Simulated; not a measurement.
Results of a calculation; reference values are marked as such.
Cf94+, 4 electrons, occupied as [He] 2s2. Code: a radial shooting solver on a logarithmic mesh with Libxc functionals. Model: scalar-relativistic Kohn-Sham, PBE, spin-polarised, spherical densities, finite nucleus; Fermi nuclear charge, rms radius 5.84 fm (estimated from 0.836 A^(1/3) + 0.57 fm).

Normalised radial functions P(r) = r R(r), r in bohr:

r,1s,2s
0.001298,4.1954,1.6892
0.00156,4.6553,1.8598
0.001875,5.1381,2.0324
0.002254,5.6353,2.2009
0.002709,6.1342,2.3565
0.003256,6.6172,2.4873
0.003914,7.0614,2.5780
0.004705,7.4383,2.6093
0.005656,7.7143,2.5583
0.006853,7.8547,2.3892
0.008237,7.8094,2.0881
0.009901,7.5563,1.6265
0.0119,7.0764,0.9888
0.01431,6.3722,0.1756
0.0172,5.4738,-0.7872
0.02067,4.4433,-1.8396
0.02484,3.3695,-2.8834
0.02986,2.3548,-3.7873
0.03618,1.4588,-4.4243
0.04349,0.8166,-4.6142
0.05228,0.3962,-4.3382
0.06284,0.1619,-3.6501
0.07554,0.0538,-2.7120
0.0908,0.0139,-1.7463
0.1091,0.0027,-0.9509
0.1312,0.0004,-0.4247
0.1577,0.0000,-0.1498

1s: eigenvalue -149194 eV, 0 radial nodes, <r> = 0.0124 bohr, 90 % of the charge inside 0.0230 bohr. 2s: eigenvalue -37880 eV, 1 radial node at r = 0.0148 bohr, <r> = 0.0503 bohr, 90 % of the charge inside 0.0786 bohr.

The run behind this took 0.06 s of wall time on one thread (processor not recorded).
